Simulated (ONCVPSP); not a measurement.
# Hardness and transferability of assorted potentials

Generated with ld1.x 7.5 (TM, RRKJ, ultrasoft, PAW), atompaw 4.2 or ONCVPSP 4.0.1. The cutoff is in Ry: for ld1.x and atompaw files where the sum of valence levels is converged to 10 mRy in a Bessel basis, for ONCV files where the hardest occupied wave has 1 mHa per electron of residual kinetic energy. The error is the largest all-electron minus pseudo excitation energy over each file’s own four to seven test configurations (ionisations up to +4, promotions, holes and added fractions of an electron), all of which were solved. The labels leave out finer settings (local radius, basis sizes, second energies), which also bear on the numbers. Spin-polarised tests are not counted. The rows are a selection from randomly drawn settings: files with unsolved tests, undetermined cutoffs or missed reference levels are left out.

A true bound ghost makes a file unfit for plane-wave use even where its test errors are small: the radial tests pick states by their node count and pass the ghost by.

```csv
element,potential,cutoff (Ry),largest error (meV),bound ghosts
P,"ONCV, PBEsol, scalar-relativistic, rc 0.70/0.80/0.85 (spd), local smoothed, core correction yes, reference 2s2 2p6 3s2 3p3, qcut 19.2/15.8/9.7, projectors 2/2/2",234,-233,none
Ca,"ONCV, LDA (Perdew-Wang 92), scalar-relativistic, rc 3.05/1.30/2.80 (spd), local smoothed, core correction yes, reference 3p6 4s2, qcut 1.9/5.9/3.3, projectors 2/3/2",28,+26,s
Zn,"ONCV, PBE, non-relativistic, rc 1.15/0.70/1.25 (spd), local smoothed, core correction no, reference 3s2 3p6 3d10 4s2, qcut 10.8/12.9/11.3, projectors 3/2/2",153,-253,none
Cs,"ONCV, PW91, scalar-relativistic, rc 3.40/2.30/3.65 (spd), local smoothed, core correction no, reference 5s2 5p6 6s1, qcut 3.3/4.2/2.5, projectors 2/1/2",18,+6.7,none
Cs,"ONCV, PW91, fully relativistic, rc 2.85/2.60/2.45 (spd), local smoothed, core correction yes, reference 5s2 5p6 6s1, qcut 3.5/4.7/4.5, projectors 2/2/2",13,-10,none
Lu,"ONCV, PBE, scalar-relativistic, rc 2.10/2.25/2.30/0.85 (spdf), local smoothed, core correction yes, reference 4f13.5 5s2 5p6 5d1.5 6s2, qcut 7.2/5.2/3.7/20.2, projectors 2/2/2/3",341,-51,s
Fr,"ONCV, LDA (Perdew-Wang 92), scalar-relativistic, rc 3.10/3.75/3.15 (spd), local smoothed, core correction yes, reference 6s2 6p6 7s1, qcut 4.8/4.2/3.3, projectors 2/2/2",12,-34,none
```

Fill in the row for Cr: ONCV, PBEsol, non-relativistic, rc 1.45/1.55/1.65/1.65 (spdf), local smoothed, core correction yes, reference 3s2 3p6 3d5, qcut 9.4/11/7.8/6.1, projectors 2/2/2/3.

cutoff 57 Ry, largest error +206 meV, bound ghosts: none.

Timing: 8 timed runs behind this took 4.5 to 9.5 s of wall time each (median 6 s), on one thread (processor not recorded).
